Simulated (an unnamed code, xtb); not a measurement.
## CH2F2Si: 4 structures ranked

4 gas-phase structures of CH2F2Si, found in a search over its isomers (lower ones may exist). Each was relaxed with GFN2-xTB; where two conformers were screened, the lower at r2SCAN-D4/def2-SVP is listed:

A. `FC[Si]F`, a singlet
B. `F/C=[SiH]\F`, a singlet
C. `F/C=[SiH]/F`, a singlet
D. `C=[Si](F)F`, a singlet

Question: Estimate their order in r2SCAN-D4/def2-SVP energy at these geometries, lowest first.

Answer: Calculated order at r2SCAN-D4/def2-SVP: D (0.0), A (38.4), B (51.7), C (52.1) kcal/mol. Less than 1 kcal/mol parts B and C, so the order within that pair means little.

Energies above the lowest of each column, in kcal/mol; the last columns are at B3LYP/6-31G* geometries and were run for some of them only (a dash: not run or not comparable):

| structure | GFN2-xTB | HF/STO-3G | r2SCAN-D4/def2-SVP | B3LYP/6-31G* | CCSD(T)/def2-TZVPP |
| --- | --- | --- | --- | --- | --- |
| D | 0.0 | 30.0 | 0.0 | 0.0 | 0.0 |
| A | 30.0 | 0.0 | 38.4 | 35.9 | 44.1 |
| B | 40.0 | 48.6 | 51.7 | – | – |
| C | 38.3 | 49.2 | 52.1 | – | – |

CCSD(T)/def2-TZVPP puts D lowest of those it was run on; HF/STO-3G picks A. Flexible structures stand in one conformer each, not always the lowest. Frequencies (B3LYP/6-31G*) were run for A, D alone.

Over these structures GFN2-xTB departs from r2SCAN-D4/def2-SVP by 4.3 kcal/mol on average once a common shift is removed. The r2SCAN-D4/def2-SVP energy: about 1.7 s on a shared host (unnamed code, xtb 6.7.1 (Pople sets with spherical d functions)).

Hardware for the timed runs behind this: one thread of Arm Neoverse V1. The machines were shared, and the unnamed code was a development build.
